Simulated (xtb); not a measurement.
xtb input:

```bash
xtb mol.xyz --gfn 2 --sp --chrg -1 --uhf 0
```
mol.xyz:
```
4

Si    -0.78938602    -0.50066100    -0.22796937
F     -1.35647211     1.07059577    -0.03395861
Cl     1.42786254    -0.09936464     0.13243349
H     -1.01400973    -0.93690902     1.24582922
```

Which total energy does the run end on?

-11.78364 Eh (GFN2-xTB).

It need not be the lowest isomer of its formula. Whether it binds its extra electron was not tested at this geometry.
